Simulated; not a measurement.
Molecular dynamics of C2H8AlClO

Input file:

```yaml
crystal:
  periodic: [false, false, false]
  atoms:
    - { symbol: Al, position_ang: [-0.1611, -0.6079, -0.1561] }
    - { symbol: Cl, position_ang: [1.4904, -0.3728, -2.1524] }
    - { symbol: C, position_ang: [0.8231, -1.0882, 1.4871] }
    - { symbol: O, position_ang: [-1.6111, -1.1532, -0.6816] }
    - { symbol: H, position_ang: [0.4932, 0.7543, -1.2362] }
    - { symbol: C, position_ang: [-0.2941, 1.652, -0.5209] }
    - { symbol: H, position_ang: [1.8469, -0.7163, 1.4331] }
    - { symbol: H, position_ang: [0.3794, -0.6821, 2.3984] }
    - { symbol: H, position_ang: [0.8829, -2.1694, 1.6221] }
    - { symbol: H, position_ang: [-2.4074, -1.4759, -1.0771] }
    - { symbol: H, position_ang: [-0.5933, 1.4795, 0.5194] }
    - { symbol: H, position_ang: [0.3399, 2.5333, -0.529] }
    - { symbol: H, position_ang: [-1.1889, 1.8466, -1.1066] }
magnetization:
  spin_polarized: true
basis:
  gaussian: { orbitals: STO-3G }
hamiltonian:
  xc: r2scan
md:
  timestep: 0.5
  n_steps: 150
  ensemble: nve
  temperature: 1000.0
  initial_velocities: maxwell_boltzmann
  seed: 897537
```

Run as:

```bash
$ dft run input.yaml --threads 1 --pin off --max-ram 2048MiB --backend cpu --events-out ev --progress --plain --runs-dir out
```

It starts from a rough guess of a transition structure, not a stationary point.

Output, in part (warnings, one step line in 4):

```
md step     0: t =     0.00 fs  T =  1000.0 K  F+E_penalty+E_count = -23098.57738824 eV  E_kin = 1.421860 eV  conserved = -23097.15552825 eV  (26 SCF iters)
md step     4: t =     2.00 fs  T =   888.2 K  F+E_penalty+E_count = -23098.41529836 eV  E_kin = 1.262954 eV  conserved = -23097.15234463 eV  (28 SCF iters)
md step     8: t =     4.00 fs  T =  1036.0 K  F+E_penalty+E_count = -23098.62901581 eV  E_kin = 1.472995 eV  conserved = -23097.15602111 eV  (27 SCF iters)
md step    12: t =     6.00 fs  T =   926.6 K  F+E_penalty+E_count = -23098.47523004 eV  E_kin = 1.317440 eV  conserved = -23097.15779008 eV  (28 SCF iters)
md step    16: t =     8.00 fs  T =   961.5 K  F+E_penalty+E_count = -23098.52121569 eV  E_kin = 1.367115 eV  conserved = -23097.15410060 eV  (28 SCF iters)
md step    20: t =    10.00 fs  T =  1323.7 K  F+E_penalty+E_count = -23099.04258062 eV  E_kin = 1.882168 eV  conserved = -23097.16041281 eV  (28 SCF iters)
md step    24: t =    12.00 fs  T =  1049.3 K  F+E_penalty+E_count = -23098.64298857 eV  E_kin = 1.491911 eV  conserved = -23097.15107778 eV  (28 SCF iters)
md step    28: t =    14.00 fs  T =  1238.6 K  F+E_penalty+E_count = -23098.91625128 eV  E_kin = 1.761143 eV  conserved = -23097.15510807 eV  (28 SCF iters)
md step    32: t =    16.00 fs  T =  1419.2 K  F+E_penalty+E_count = -23099.17754096 eV  E_kin = 2.017949 eV  conserved = -23097.15959156 eV  (27 SCF iters)
md step    36: t =    18.00 fs  T =  1375.4 K  F+E_penalty+E_count = -23099.10473545 eV  E_kin = 1.955664 eV  conserved = -23097.14907101 eV  (28 SCF iters)
md step    40: t =    20.00 fs  T =  1867.8 K  F+E_penalty+E_count = -23099.81803675 eV  E_kin = 2.655791 eV  conserved = -23097.16224541 eV  (27 SCF iters)
md step    44: t =    22.00 fs  T =  1830.5 K  F+E_penalty+E_count = -23099.75597150 eV  E_kin = 2.602696 eV  conserved = -23097.15327555 eV  (27 SCF iters)
md step    48: t =    24.00 fs  T =  2077.7 K  F+E_penalty+E_count = -23100.10857788 eV  E_kin = 2.954204 eV  conserved = -23097.15437368 eV  (28 SCF iters)
md step    52: t =    26.00 fs  T =  2406.3 K  F+E_penalty+E_count = -23100.58149683 eV  E_kin = 3.421368 eV  conserved = -23097.16012841 eV  (28 SCF iters)
md step    56: t =    28.00 fs  T =  2425.3 K  F+E_penalty+E_count = -23100.60090096 eV  E_kin = 3.448505 eV  conserved = -23097.15239641 eV  (27 SCF iters)
md step    60: t =    30.00 fs  T =  2612.0 K  F+E_penalty+E_count = -23100.87443993 eV  E_kin = 3.713832 eV  conserved = -23097.16060781 eV  (27 SCF iters)
md step    64: t =    32.00 fs  T =  2489.1 K  F+E_penalty+E_count = -23100.69605584 eV  E_kin = 3.539153 eV  conserved = -23097.15690258 eV  (27 SCF iters)
md step    68: t =    34.00 fs  T =  2346.6 K  F+E_penalty+E_count = -23100.49283928 eV  E_kin = 3.336530 eV  conserved = -23097.15630949 eV  (28 SCF iters)
md step    72: t =    36.00 fs  T =  2072.3 K  F+E_penalty+E_count = -23100.10357985 eV  E_kin = 2.946513 eV  conserved = -23097.15706706 eV  (28 SCF iters)
md step    76: t =    38.00 fs  T =  1912.0 K  F+E_penalty+E_count = -23099.87476960 eV  E_kin = 2.718654 eV  conserved = -23097.15611572 eV  (27 SCF iters)
md step    80: t =    40.00 fs  T =  1736.7 K  F+E_penalty+E_count = -23099.62527897 eV  E_kin = 2.469302 eV  conserved = -23097.15597741 eV  (27 SCF iters)
md step    84: t =    42.00 fs  T =  1803.5 K  F+E_penalty+E_count = -23099.72051231 eV  E_kin = 2.564334 eV  conserved = -23097.15617853 eV  (27 SCF iters)
md step    88: t =    44.00 fs  T =  2150.9 K  F+E_penalty+E_count = -23100.21627241 eV  E_kin = 3.058344 eV  conserved = -23097.15792852 eV  (28 SCF iters)
md step    92: t =    46.00 fs  T =  2213.1 K  F+E_penalty+E_count = -23100.30078426 eV  E_kin = 3.146729 eV  conserved = -23097.15405487 eV  (28 SCF iters)
md step    96: t =    48.00 fs  T =  2537.0 K  F+E_penalty+E_count = -23100.76919612 eV  E_kin = 3.607271 eV  conserved = -23097.16192559 eV  (27 SCF iters)
md step   100: t =    50.00 fs  T =  2228.0 K  F+E_penalty+E_count = -23100.32180697 eV  E_kin = 3.167880 eV  conserved = -23097.15392699 eV  (26 SCF iters)
md step   104: t =    52.00 fs  T =  2166.9 K  F+E_penalty+E_count = -23100.23902346 eV  E_kin = 3.080975 eV  conserved = -23097.15804874 eV  (27 SCF iters)
md step   108: t =    54.00 fs  T =  2119.9 K  F+E_penalty+E_count = -23100.17235319 eV  E_kin = 3.014250 eV  conserved = -23097.15810327 eV  (27 SCF iters)
md step   112: t =    56.00 fs  T =  1829.8 K  F+E_penalty+E_count = -23099.75196842 eV  E_kin = 2.601780 eV  conserved = -23097.15018852 eV  (27 SCF iters)
md step   116: t =    58.00 fs  T =  2138.8 K  F+E_penalty+E_count = -23100.20472020 eV  E_kin = 3.041082 eV  conserved = -23097.16363845 eV  (27 SCF iters)
md step   119: t =    59.50 fs  T =  1829.0 K  F+E_penalty+E_count = -23099.75782940 eV  E_kin = 2.600528 eV  conserved = -23097.15730171 eV  (27 SCF iters)
Error: SIGTERM received: run cancelled behind 945 evaluations of the mean field
```

The calculation hadn't finished when its time ran out. The conserved energy stayed within 0.73 meV per atom of its start (net change -0.14 meV per atom), so the integration is sound. The system heated up, since it started high on the potential surface and ran downhill. The run was cut off by its time limit. A run of 0.059 ps of so small a system gives no equilibrium averages. The orbitals stay closed-shell, which can raise the energy where a bond breaks towards radicals; this wasn't checked here. Limits of this set-up: minimal basis.

The step under study would form Al1–C6, Cl2–H5 and break Al1–Cl2, H5–C6. These pairs go: Al1–C6 2.29 → 4.62 Å, Cl2–H5 1.76 → 3.91 Å, Al1–Cl2 2.60 → 2.32 Å, H5–C6 1.39 → 1.14 Å. In the last frame they stand as before the step (other bonds may differ from the relaxed reactants and products). Also parted: Al1–H5 1.86 → 4.89 Å. It ends as CH4 + CH4AlClO. Pairs count as bonded within 1.25 times the sum of covalent radii (0.12 Å more for H–H).

Last frame:

```xyz
13
Properties=species:S:1:pos:R:3
Al 0.113 -1.357 -0.223
Cl 1.426 -0.351 -1.848
C 0.882 -1.646 1.314
O -1.422 -0.879 -0.484
H -0.431 3.065 -2.249
C -0.871 3.046 -1.197
H 1.830 -2.100 1.195
H 0.921 -0.774 1.890
H 0.364 -2.428 1.907
H -2.062 -0.311 -0.021
H -0.580 2.087 -0.828
H -0.312 3.720 -0.657
H -1.881 3.266 -1.139
```

Time of the run: 15 min on 1 thread of Arm Neoverse V2 (shared host), peak memory 0.18 GiB.
